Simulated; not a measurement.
Consider the ligand exchange at the Si–C bond: `CC(N)[SiH2]N` + `N[Si](O)(F)F` → `N[SiH2]O[Si](N)(F)F` + `CCN`.

Gas-phase electronic energies from the program, PBE0-D4/def2-TZVP geometries. CCSD(T)/CBS adds triple-zeta CCSD(T) − MP2 to the extrapolated MP2 energy (def2 sets, frozen cores). Each species was taken in one conformer, which may not be the lowest.

`CC(N)[SiH2]N`:

Cartesian coordinates in Å:
```
C 1.222 0.883 -1.194
C 0.290 -0.180 -0.640
N 1.048 -1.138 0.166
Si -0.992 0.569 0.525
N -1.687 -0.670 1.506
H 1.750 1.395 -0.386
H 1.974 0.440 -1.857
H 0.674 1.630 -1.775
H -0.235 -0.654 -1.487
H 1.812 -1.535 -0.372
H 0.449 -1.904 0.450
H -2.113 1.182 -0.244
H -0.308 1.631 1.320
H -2.683 -0.677 1.652
H -1.202 -0.974 2.335
```

`N[Si](O)(F)F`:

Cartesian coordinates in Å:
```
N 0.589 -0.601 0.852
Si 0.002 0.154 -0.536
O -1.248 1.134 -0.222
F 1.034 1.079 -1.296
F -0.366 -1.007 -1.547
H 0.855 -0.068 1.663
H 1.100 -1.465 0.786
H -1.966 0.774 0.300
```

`N[SiH2]O[Si](N)(F)F`:

Z-matrix (Å, degrees):
```
Si
O 1 1.638
N 1 1.717 2 112.0
H 1 1.481 2 106.7 3 119.7
H 1 1.481 2 107.6 3 -119.1
Si 2 1.608 1 144.3 3 6.7
H 3 1.007 1 120.3 2 -109.7
H 3 1.007 1 120.7 2 103.4
N 6 1.676 2 109.7 1 -2.7
F 6 1.584 2 109.5 1 121.0
F 6 1.584 2 109.1 1 -126.7
H 9 1.003 6 125.7 2 -179.4
H 9 1.008 6 119.2 2 -3.3
```

`CCN`:

```xyz
10

C     0.464   -0.958   -0.136
C    -0.085    0.260    0.591
N    -0.659    1.295   -0.253
H     0.878   -1.690    0.564
H     1.259   -0.673   -0.831
H    -0.321   -1.454   -0.714
H     0.709    0.720    1.189
H    -0.854   -0.053    1.305
H    -1.421    0.917   -0.804
H     0.031    1.635   -0.912
```

```tsv
species	MP2/def2-QZVPP energy (Eh)
`CC(N)[SiH2]N`	-480.49620
`N[Si](O)(F)F`	-620.47001
`N[SiH2]O[Si](N)(F)F`	-966.08879
`CCN`	-134.93065
```

Task: Work out ΔE.

Result: ΔE = (-966.08879) + (-134.93065) − (-480.49620) − (-620.47001) = -0.05323 Eh = -139.8 kJ/mol. CCSD(T)/CBS gives -140.0 kJ/mol.

Largest T1 diagnostic among the species: 0.011.

From PBE to PBE0 (25 % exact exchange), in def2-TZVPP and without D4, ΔE moves by −6.3 kJ/mol. In def2-TZVPP, CCSD(T) changes the Hartree–Fock value by +25.6 kJ/mol (the triples alone add +3.5 kJ/mol) and MP2 changes it by +26.2 kJ/mol.

Wall-clock times of runs on species here (8 to 15 atoms): PBE0-D4/def2-TZVPP single point (4 runs), 1.2 to 6 s each on 2 to 4 threads, plus one NVIDIA H100 GPU for one of the runs; MP2/def2-QZVPP single point (4 runs), 8.5 to 31 s each on 2 to 4 threads, plus one NVIDIA H100 GPU for one of the runs; CCSD(T)/def2-TZVPP single point (4 runs), 9.5 s to 12 min each on 2 to 4 threads, plus one NVIDIA H100 GPU for one of the runs; PBE0-D4/def2-TZVP vibrational analysis (2 runs), 47 s to 1.7 min each on 2 threads. They ran on AMD EPYC 7R13 or Arm Neoverse V2 (where recorded). Some hosts and some GPUs were shared with other jobs. The program was a development build.
